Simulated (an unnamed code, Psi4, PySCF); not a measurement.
C$_{4}$H$_{10}$Zn, triplet, at a GFN2-xTB geometry (such geometries of metal compounds can be far from the true shape) (a higher spin typed on purpose: for a closed-shell molecule this is an excited state). Base run: BLYP/6-31G* (PySCF).

Here is a job for PySCF.
```python
from pyscf import gto, scf, dft

mol = gto.Mole()
mol.atom = '''
    Zn   -0.37528979    0.18243967    0.99339466
    C     1.69930461   -0.68589563   -0.02525953
    C     1.52989648   -2.16325062   -0.19280947
    H     2.43563050   -0.40861454    0.72142499
    H     1.83102170   -0.14668714   -0.95367365
    H     0.73111761   -2.39310900   -0.89637408
    H     1.31002125   -2.64887367    0.75799703
    H     2.44888771   -2.61766265   -0.58457780
    C    -1.18070437    0.43394040   -1.32714972
    C    -0.78886695    1.80282015   -1.78750946
    H    -2.24946250    0.30148551   -1.19762412
    H    -0.73181495   -0.36987472   -1.89486316
    H     0.29386078    1.91129168   -1.83095053
    H    -1.19244613    2.57397888   -1.13126329
    H    -1.17590079    1.99918975   -2.79556629
'''
mol.basis = '6-31g*'
mol.spin = 2
mol.verbose = 4
mol.build()

mf = dft.UKS(mol)
mf.xc = 'blyp'
mf.kernel()
```

The same geometry, method and basis name were run in the unnamed code and Psi4 and PySCF, at each program's defaults and at the settings that a row names. The base is PySCF at its defaults. Differences at the defaults can come from grids, fitting, cores and function types together.

| code and settings | ΔE vs base (mEh) | basis functions | E (Eh) | SCF cycles | dipole (D) |
|---|---|---|---|---|---|
| PySCF, defaults (exact integrals, its default grid, spherical functions) | 0.000 | 110 | -1937.34224 | 13 | 1.70 |
| Psi4, defaults (density fitting with its default set, its default grid, Cartesian functions) | -10.598 | 119 | -1937.35284 | 13 | 1.69 |
| unnamed code, defaults (factorised integrals, its default grid, Cartesian functions) | -8.108 | 116 | -1937.35035 | - | - |
| PySCF, density fitting with def2-universal-jkfit | -0.174 | 110 | -1937.34241 | 13 | 1.70 |
| PySCF, fine grid | -0.001 | 110 | -1937.34224 | 13 | 1.70 |
| Psi4, exact integrals, spherical functions, fine grid | 0.001 | 110 | -1937.34224 | 17 | 1.70 |
| unnamed code, high accuracy, Cartesian functions as the basis file defines them | -8.106 | 116 | -1937.35035 | - | - |

Open shells are given as the SCF converged; they aren't shown to be the lowest states, and a large step between rows can be another state.
